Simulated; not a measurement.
Values are calculated unless marked as measured or tabulated.
All-electron atom: Sm4+ in [Xe] 4f3.5 5f0.5 (fractional occupations, a model configuration).

Code: a radial shooting solver on a logarithmic mesh with Libxc functionals. Model: Dirac Kohn-Sham, LDA (Slater exchange, Perdew-Zunger correlation), spin-unpolarised, spherical densities, finite nucleus; open shells fill j = l - 1/2 first; Fermi nuclear charge, rms radius 5.0819 fm.

Energy parts (hartree):
part                       energy
total                 -10422.8751
kinetic                11298.2725
electron-nucleus      -25422.3768
Hartree                 3928.0766
exchange-correlation    -226.8474

Orbitals (lengths in bohr, moments of r in powers of bohr; r(max) is where P^2 peaks):
orbital  occ.  eigenvalue (hartree)   r(max)  small-component weight
1s1/2       2             -1713.953  0.01450                5.30e-02
2s1/2       2             -281.8427  0.08239                1.16e-02
2p1/2       2             -267.3801  0.06238                1.17e-02
2p3/2       4             -245.2586  0.06802                1.09e-02
3s1/2       2             -63.53137   0.2342                3.65e-03
3p1/2       2             -57.28979   0.2211                3.59e-03
3p3/2       4             -52.81453   0.2331                3.37e-03
3d3/2       4             -41.93866   0.1857                3.25e-03
3d5/2       6             -40.96635   0.1891                3.19e-03
4s1/2       2             -14.36536   0.5389                1.17e-03
4p1/2       2             -11.96517   0.5441                1.10e-03
4p3/2       4             -10.96132   0.5697                1.02e-03
4d3/2       4              -6.99265   0.5795                8.64e-04
4d5/2       6              -6.81058   0.5878                8.43e-04
4f5/2     3.5              -2.15686   0.5869                5.30e-04
4f7/2       0              -2.13158   0.5911                5.23e-04
5s1/2       2              -3.35943    1.218                2.83e-04
5p1/2       2              -2.64545    1.310                2.38e-04
5p3/2       4              -2.47605    1.374                2.19e-04
5f5/2     0.5              -0.67326    3.030                4.91e-05
5f7/2       0              -0.67174    3.044                4.90e-05

The highest occupied level is 5f5/2 at -18.320 eV. The configuration is held as typed, so some empty levels lie below it. The density falls to 0.001 e/bohr^3 at r = 3.67 bohr. Summed over all electrons, <r^2> = 38.31 bohr^2, which gives a Langevin (diamagnetic) susceptibility term of -30.3 x 10^-6 cm^3/mol.

Run time: the calculation behind this took 0.13 s on one thread (processor not recorded).
